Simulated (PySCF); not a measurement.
# Bonding in (Me2In-mu-NCS)2

Compound: (Me2In-mu-NCS)2, C6H12In2N2S2.
Geometry (PBE0-D3(BJ)/def2-SVP, Å), atoms numbered from 1 in this order:
```xyz
24
C6H12In2N2S2 angstrom
In    -1.5223    0.8551    0.2884
C     -1.8220    0.8349    2.4098
C     -2.3360    1.4539   -1.6015
N     -0.7514   -1.2700   -0.1327
C     -1.3657   -2.2978   -0.2848
S     -2.1724   -3.6413   -0.4835
In     1.5043   -0.8602   -0.2452
C      1.9466   -0.9097   -2.3404
C      2.2001   -1.3970    1.7079
N      0.7236    1.2803    0.0682
C      1.3286    2.3240    0.0288
S      2.1229    3.6884   -0.0244
H     -2.4220   -0.0441    2.6862
H     -0.8403    0.7678    2.8992
H     -2.3372    1.7426    2.7535
H     -3.0382    0.6864   -1.9587
H     -2.8610    2.4162   -1.5286
H     -1.5092    1.5454   -2.3196
H      2.6405   -0.0936   -2.5889
H      1.0107   -0.7671   -2.8983
H      2.3995   -1.8676   -2.6315
H      2.6751   -2.3877    1.7068
H      2.9284   -0.6512    2.0574
H      1.3400   -1.4081    2.3918
```

Bond orders from the PBE0/pcSseg-1 (def2-TZVP on In) density (PySCF). Geometry: PBE0-D3(BJ)/def2-SVP, one conformer, isolated molecule. Atoms past krypton carry effective core potentials; spin–orbit coupling is left out.

Task: Give the Mayer order of every bond between heavy atoms, beside its length.

Result: 
| bond | length (Å) | Mayer order |
| --- | --- | --- |
| In1–C2 | 2.143 | 1.026 |
| In1–C3 | 2.143 | 1.027 |
| In1–N4 | 2.300 | 0.208 |
| In1–N10 | 2.296 | 0.222 |
| N4–C5 | 1.207 | 2.120 |
| N4–In7 | 2.295 | 0.221 |
| C5–S6 | 1.580 | 1.729 |
| In7–C8 | 2.142 | 1.027 |
| In7–C9 | 2.142 | 1.026 |
| In7–N10 | 2.300 | 0.209 |
| N10–C11 | 1.207 | 2.119 |
| C11–S12 | 1.580 | 1.729 |

Task: And the bonds to hydrogen?

Result: C–H: 0.92 to 0.93 (12 bonds).

Task: Sum the orders of all bonds at each heavy atom with more than one neighbour.

Result: In1 2.483, C2 3.796, C3 3.796, N4 2.549, C5 3.849, In7 2.483, C8 3.796, C9 3.797, N10 2.550, C11 3.848. Orders between atoms that aren't bonded are not in these sums.

Mayer orders depend on the basis set.

Cost: the PBE0/pcSseg-1 In:def2-TZVP NMR shielding run behind this (24 atoms in its input) took 60 s of wall time on 2 threads of AMD EPYC 9R45, with a peak memory of 3.1 GiB. The host was shared, so the time is rough.
